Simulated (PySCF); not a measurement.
Ga(F)2(Cl)(OH2) (ClF2GaH2O), SMILES O.[F][Ga]([F])[Cl] (of its parts, which are bonded in the computed structure), neutral, multiplicity 1.

The structure is a stationary point at r2SCAN-D4/def2-SVP. The structure was generated by enumeration; whether it is a known compound was not checked.

Computed with TDDFT-B3LYP/def2-SVPD (PySCF).

Vertical excitations.  State labels are in the subgroup Cs.

Computed excitation energies, oscillator strengths and character:
| state | symmetry | energy (eV) | λ (nm) | f | main pairs |
|---|---|---|---|---|---|
| S1 | A" | 6.36 | 195 | 0.022 | HOMO→LUMO 96 % |
| S2 | A' | 6.44 | 193 | 0.022 | HOMO−1→LUMO 96 % |
| S3 | A" | 7.60 | 163 | 0.002 | HOMO→LUMO+1 95 % |
| S4 | A' | 7.66 | 162 | 0.045 | HOMO−2→LUMO 48 %, HOMO−1→LUMO+1 47 % |
| S5 | A" | 7.83 | 158 | 0.024 | HOMO−3→LUMO 96 % |
| S6 | A' | 7.86 | 158 | 0.127 | HOMO−1→LUMO+1 43 %, HOMO−2→LUMO 41 %, HOMO−4→LUMO 7 % |
| S7 | A" | 7.95 | 156 | 0.000 | HOMO−5→LUMO 96 % |
| S8 | A' | 8.06 | 154 | 0.098 | HOMO−4→LUMO 90 % |
| S9 | A' | 8.68 | 143 | 0.018 | HOMO−6→LUMO 80 % |
| S10 | A' | 8.86 | 140 | 0.036 | HOMO−2→LUMO+1 76 %, HOMO−1→LUMO+3 11 % |
| T1 | A" | 6.05 | 205 | 0 | HOMO→LUMO 89 % |
| T2 | A' | 6.13 | 202 | 0 | HOMO−1→LUMO 89 % |
| T3 | A' | 7.17 | 173 | 0 | HOMO−2→LUMO 86 % |
| T4 | A" | 7.49 | 165 | 0 | HOMO→LUMO+1 85 % |
Triplets are in the Tamm–Dancoff approximation, which puts them higher than full response would, so one can lie above its singlet here.
